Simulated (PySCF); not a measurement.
Q: What does the PBE0-D3(BJ)/def2-SVP structure of `C=C(F)C#C[SiH](F)F` look like in three dimensions?

A: 
```xyz
11
C4H3F3Si angstrom
C     -1.7893    0.8804    1.9559
C     -1.3738   -0.2255    1.3336
F     -1.9321   -1.4096    1.5877
C     -0.3274   -0.2688    0.3654
C      0.5733   -0.2942   -0.4574
Si     1.8926   -0.3818   -1.6997
F      3.3014   -0.0225   -1.0096
F      1.6279    0.7409   -2.8218
H     -1.3211    1.8391    1.7355
H     -2.5982    0.8277    2.6865
H      1.9867   -1.7047   -2.3415
```

Any rigid rotation of these coordinates is as good. Atoms count from 1 in this order. The C–C distances run from 1.220 Å (C4≡C5, drawn triple) to 1.426 Å (C2–C4, drawn single), a spread of 0.206 Å. Si6 (fluorine-bound silicon) is tetrahedral (angles from 106.7° to 112.8°).

Bonds between heavy atoms (Å): C1=C2 1.335, C2–F3 1.334, C2–C4 1.426, C4≡C5 1.220, C5–Si6 1.814, Si6–F7 1.609, Si6–F8 1.609.

Method used: PySCF 2.14.0, PBE0-D3(BJ)/def2-SVP geometry optimisation, gas phase.

Point group: near Cs, missed by 0.29 Å at most; the miss may be what the optimiser left on a soft mode. No PBE0-D3(BJ)/def2-SVP frequencies stand behind this structure, so it isn't proved a minimum.

Hardware: Arm Neoverse N1, one thread, no GPU, shared host with 64 logical CPUs at a one-minute load of 44. Cost: 2.3 min, 0.55 GiB resident at most. These figures are those of the optimisation.
